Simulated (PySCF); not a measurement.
Ga(Cp) (C5H5Ga), SMILES [Ga+].c1cc[cH-]c1 (of its parts, which are bonded in the computed structure), neutral, multiplicity 1.

The structure is a stationary point at ωB97X-D3(BJ)/def2-SVP. The isomer is the one that the SMILES or the coordinates give; other isomers of the formula were not compared.

Level of theory: ωB97X-D3(BJ)/def2-SVP in PySCF 2.14.0.

Frequencies are harmonic and unscaled.

Modes within 1.5 cm⁻¹ of each other (mostly degenerate sets) share a row, with their intensities summed.

```tsv
mode	ν (cm⁻¹)	IR (km/mol)	moving atoms (share of kinetic energy)
1–2	172	11.4	C 71 %, H 16 %, Ga 12 %
3	427	41.0	Ga 47 %, C 42 %, H 10 %
4–5	603	0.0	C 83 %, H 17 %
6–8	814	216.1	H 85 %, C 14 %
9–10	851	0.0	C 85 %, H 15 %
11–12	921	0.0	H 83 %, C 17 %
13–14	1033	29.1	H 71 %, C 29 %
15–16	1072	0.0	H 83 %, C 17 %
17	1165	4.1	C 90 %, H 10 %
18	1285	0.0	H 77 %, C 23 %
19–20	1427	0.0	C 89 %, H 11 %
21–22	1492	13.4	C 70 %, H 30 %
23–24	3246	0.0	H 92 %, C 8 %
25–26	3262	3.1	H 91 %, C 9 %
27	3274	4.1	H 90 %, C 10 %
```
